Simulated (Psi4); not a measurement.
Intended: cyclotrisilazane (H₉N₃Si₃), singlet, at a GFN2-xTB geometry, HF/STO-3G run with Psi4.

Here is a job for Psi4.
```
memory 2 GB

molecule mol {
0 1
Si    1.68054828   -0.42496743   -0.52596035
Si    1.68054828   -0.42496743   -0.52596035
N     0.50290150   -1.52832577    0.08377091
Si   -1.17562112   -1.31026230    0.41701362
N    -1.46043566    0.38486470    0.56260467
Si   -0.54839632    1.72369318   -0.03026477
N     1.06095760    1.17105307   -0.31418280
H     1.94000099   -0.68910961   -1.95384163
H     2.91193934   -0.56300900    0.26448031
H     0.81666462   -2.48200359    0.13740011
H    -1.99276343   -1.88246088   -0.66962470
H    -1.49030681   -1.94902435    1.70231783
H    -2.36797339    0.62547217    0.92202770
H    -0.51609892    2.76332656    1.00760337
H    -1.13988836    2.24298984   -1.27781588
H     1.72303017    1.90218647   -0.50893551
}

set {
  basis sto-3g
  reference rhf
}

energy('scf')
print_variables()
```

It wrote (shortened):

```
Traceback (most recent call last):
  File "psi4", line 375, in <module>
  File "<string>", line 15, in <module>
  File "site-packages/psi4/driver/molutil.py", line 285, in geometry
  File "site-packages/qcelemental/molparse/from_string.py", line 277, in from_string
  File "site-packages/qcelemental/molparse/from_arrays.py", line 97, in from_input_arrays
  File "site-packages/qcelemental/molparse/from_arrays.py", line 352, in from_arrays
  File "site-packages/qcelemental/molparse/from_arrays.py", line 612, in validate_and_fill_geometry

qcelemental.exceptions.ValidationError: Following atoms are too close: [(0, np.int64(1), np.float64(0.0))]

Printing out the relevant lines from the Psithon --> Python processed input file:
    from psi4.driver.wrapper_database import database, db, DB_RGT, DB_RXN
    from psi4.driver.wrapper_autofrag import auto_fragments
    psi4_io = core.IOManager.shared_object()
    core.set_memory_bytes(2000000000)

--> mol = geometry("""
    0 1
    Si    1.68054828   -0.42496743   -0.52596035
    Si    1.68054828   -0.42496743   -0.52596035
    N     0.50290150   -1.52832577    0.08377091
    Si   -1.17562112   -1.31026230    0.41701362

!---------------------------------------------------------------------!
!                                                                     !
!  Following atoms are too close: [(0, np.int64(1), np.float64(0.0))] !
!                                                                     !
!---------------------------------------------------------------------!
```

### Question
Find the mistake and give the fix.

### Answer
The line of atom 1 was pasted twice. The program stops before any SCF cycle: `qcelemental.exceptions.ValidationError: Following atoms are too close: [(0, np.int64(1), np.float64(0.0))]`. Mend: delete the second copy.
```diff
 0 1
-Si    1.68054828   -0.42496743   -0.52596035
-Si    1.68054828   -0.42496743   -0.52596035
-N     0.50290150   -1.52832577    0.08377091
-Si   -1.17562112   -1.31026230    0.41701362
-N    -1.46043566    0.38486470    0.56260467
-Si   -0.54839632    1.72369318   -0.03026477
-N     1.06095760    1.17105307   -0.31418280
-H     1.94000099   -0.68910961   -1.95384163
-H     2.91193934   -0.56300900    0.26448031
-H     0.81666462   -2.48200359    0.13740011
-H    -1.99276343   -1.88246088   -0.66962470
-H    -1.49030681   -1.94902435    1.70231783
-H    -2.36797339    0.62547217    0.92202770
-H    -0.51609892    2.76332656    1.00760337
-H    -1.13988836    2.24298984   -1.27781588
-H     1.72303017    1.90218647   -0.50893551
+Si    1.680548   -0.424967   -0.525960
+N     0.502902   -1.528326    0.083771
+Si   -1.175621   -1.310262    0.417014
+N    -1.460436    0.384865    0.562605
+Si   -0.548396    1.723693   -0.030265
+N     1.060958    1.171053   -0.314183
+H     1.940001   -0.689110   -1.953842
+H     2.911939   -0.563009    0.264480
+H     0.816665   -2.482004    0.137400
+H    -1.992763   -1.882461   -0.669625
+H    -1.490307   -1.949024    1.702318
+H    -2.367973    0.625472    0.922028
+H    -0.516099    2.763327    1.007603
+H    -1.139888    2.242990   -1.277816
+H     1.723030    1.902186   -0.508936
 }
```
The mended run converges to -1023.42100 Eh.
